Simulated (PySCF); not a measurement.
# Field gradients at the hydrogen positions

Compound: C8H11OP.
SMILES with atom numbers: `[CH3:1][C:2](=[O:3])[P:4]1[CH:5]=[CH:6][CH:7]([CH3:8])[CH:9]=[CH:10]1` (hydrogens: H11, H12, H13 on C1; H14 on C5; H15 on C6; H16 on C7; H17, H18, H19 on C8; H20 on C9; H21 on C10)

Cartesian coordinates in Å at the GFN2-xTB level; atoms count from 1:
```
atom  x, y, z in Å
C1     3.297   -0.051    1.002
C2     2.357    0.931    0.361
O3     2.710    1.819   -0.371
P4     0.572    0.812    0.876
C5     0.273   -0.962    0.669
C6    -0.804   -1.405    0.034
C7    -1.841   -0.503   -0.574
C8    -2.822   -0.046    0.518
C9    -1.202    0.699   -1.214
C10   -0.173    1.343   -0.682
H11    4.315    0.333    0.978
H12    3.263   -0.983    0.437
H13    2.990   -0.254    2.026
H14    0.969   -1.642    1.141
H15   -0.983   -2.468   -0.060
H16   -2.401   -1.059   -1.332
H17   -2.281    0.516    1.278
H18   -3.592    0.593    0.091
H19   -3.294   -0.905    0.987
H20   -1.634    1.031   -2.148
H21    0.272    2.218   -1.135
```

Level: PBE0/pcSseg-1 (PySCF, non-relativistic); Q(2H) = 0.00286 b; rigid geometry, the same for H and D, with no vibrational averaging.

Task: Rank these positions by the coupling χzz of a deuteron there, largest first.
A. H20 (vinylic hydrogen)
B. H12 (methyl hydrogen)
C. H16 (methine hydrogen)

Result: A (220 kHz), B (208 kHz), C (198 kHz).

Task: Tabulate Vzz, the asymmetry η and χzz = 234.96 MHz × Q × Vzz for every hydrogen position.

Result: 
```csv
atom,bonded to,bond length (Å),Vzz (au),η,χzz (kHz)
H11,C1,1.088,0.3113,0.01,209
H12,C1,1.090,0.3098,0.02,208
H13,C1,1.089,0.3090,0.04,208
H14,C5,1.081,0.3309,0.07,222
H15,C6,1.082,0.3258,0.06,219
H16,C7,1.095,0.2946,0.02,198
H17,C8,1.089,0.3077,0.05,207
H18,C8,1.087,0.3151,0.03,212
H19,C8,1.088,0.3149,0.03,212
H20,C9,1.082,0.3268,0.06,220
H21,C10,1.081,0.3254,0.06,219
```

Task: How does χzz go with the bond length over the 11 C–H bonds?

Result: A straight-line fit has a slope of -16.1 kHz for each 0.01 Å, with a correlation coefficient of -0.99, over lengths from 1.081 to 1.095 Å. The longer bonds have the smaller couplings here.

Task: Give the 2H NMR doublet splittings at H19 for a magnetic field along the z, y and x axes of the gradient: 3χ/2, 3χ(1 + η)/4, 3χ(1 − η)/4.

Result: With |χ| = 211.6 kHz and η = 0.026: 317, 163 and 155 kHz, to first order and without motion.

The structure is a single GFN2-xTB conformer in the gas phase; no vibrational or solvent corrections. GFN2-xTB bond lengths can be off by several hundredths of an ångström, more for odd bonds, and the gradients follow them. A larger basis could move these couplings by a tenth or more.

The run behind these numbers computed NMR shieldings as well. Cost: about 2.3 min of CPU time on one thread; the machine was shared, so the figure is rough.
